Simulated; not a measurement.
I3Si, charge +1, singlet, geometry from GFN2-xTB (a state made from the parent by changing its charge) (all electrons, no relativity); R2SCAN/STO-3G run with an electronic-structure code.

The program was given this input:
Input:
```yaml
crystal:
  periodic: [false, false, false]
  atoms:
    - {symbol: I, position_ang: [-1.99594826, -1.35889980, 0.00189587]}
    - {symbol: Si, position_ang: [0.00000000, 0.00000000, -0.00000000]}
    - {symbol: I, position_ang: [2.17379142, -1.04770570, -0.08582139]}
    - {symbol: I, position_ang: [-0.17784317, 2.40660550, 0.08392551]}
basis:
  gaussian:
    orbitals: STO-3G
hamiltonian:
  xc: r2scan
total_charge: 1
```

What the program printed (banner, timings and long lists left out):

```
Functional definition: r2SCAN
1128 factors; their error is unknown
mean field evaluation 1: about -567218.6580 eV, gradient 3.2e1 eV
mean field evaluation 2: about -567198.0282 eV, gradient 7.2e1 eV
mean field evaluation 4: about -567223.7684 eV, gradient 1.6e-1 eV
mean field evaluation 8: about -567223.5920 eV, gradient 4.8e-2 eV
mean field evaluation 16: about -567223.5921 eV, gradient 1.2e-5 eV
mean field -567223.59206429 eV, -20845.0825304030 hartree, gradient 1.2e-5 eV, S^2 0.000000; 0 other end points of the search recorded, 0 dependent functions left out
reference -567223.59206948 eV, -20845.0825305935 hartree; 86, 86 occupied and 4, 4 virtual orbitals, 1128 factors
Total energy: -567223.59206948 eV, -20845.0825305935 hartree
```
